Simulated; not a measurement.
Results of a calculation; reference values are marked as such.
All-electron atom: Lr59+ in [Kr] 4d8. Level of theory: scalar-relativistic Kohn-Sham, PBEsol, spin-polarised, spherical densities, finite nucleus; open shells are filled with parallel spins first (spin-orbit coupling, left out, can overturn this in heavy ions); Fermi nuclear charge, rms radius 5.95 fm (estimated from 0.836 A^(1/3) + 0.57 fm) (a radial shooting solver on a logarithmic mesh with Libxc functionals).

Normalised radial functions P(r) = r R(r), r in bohr:

r,3d down,4d up,5s up
0.0005558,0.0000,0.0000,0.2115
0.0007122,0.0001,0.0001,0.2447
0.0009127,0.0001,0.0001,0.2811
0.001179,0.0003,0.0002,0.3211
0.001511,0.0005,0.0004,0.3609
0.001952,0.0011,0.0007,0.4006
0.002501,0.0020,0.0013,0.4338
0.003205,0.0038,0.0025,0.4563
0.00414,0.0073,0.0049,0.4602
0.005305,0.0139,0.0093,0.4351
0.006798,0.0262,0.0174,0.3702
0.008781,0.0498,0.0331,0.2500
0.01125,0.0916,0.0609,0.0763
0.01442,0.1654,0.1097,-0.1470
0.01863,0.2969,0.1959,-0.3983
0.02387,0.5062,0.3313,-0.5994
0.03083,0.8395,0.5420,-0.6656
0.03951,1.2960,0.8180,-0.4958
0.05063,1.8657,1.1311,-0.0637
0.06541,2.4770,1.3878,0.5266
0.08382,2.9121,1.3913,0.9098
0.1074,2.9787,0.9538,0.7194
0.1387,2.5386,-0.0265,-0.1605
0.1778,1.7397,-1.2226,-1.0852
0.2278,0.9052,-2.0858,-1.0973
0.2943,0.3200,-2.1115,0.1844
0.3771,0.0745,-1.4021,1.6002
0.4872,0.0091,-0.5742,1.8287
0.6243,0.0006,-0.1403,1.0086
0.8,0.0000,-0.0175,0.2806
1.033,0.0000,-0.0008,0.0328
1.324,0.0000,0.0000,0.0015

3d down: eigenvalue -8146.0 eV, 0 radial nodes, <r> = 0.118 bohr, 90 % of the charge inside 0.182 bohr. 4d up: eigenvalue -3921.1 eV, 1 radial node at r = 0.138 bohr, <r> = 0.267 bohr, 90 % of the charge inside 0.389 bohr. 5s up (empty): eigenvalue -2822.5 eV, 4 radial nodes at r = 0.0123, 0.0521, 0.134, 0.286 bohr, <r> = 0.433 bohr, 90 % of the charge inside 0.601 bohr.

Timing: the run behind this needed 0.21 s of wall time on one thread (processor not recorded).
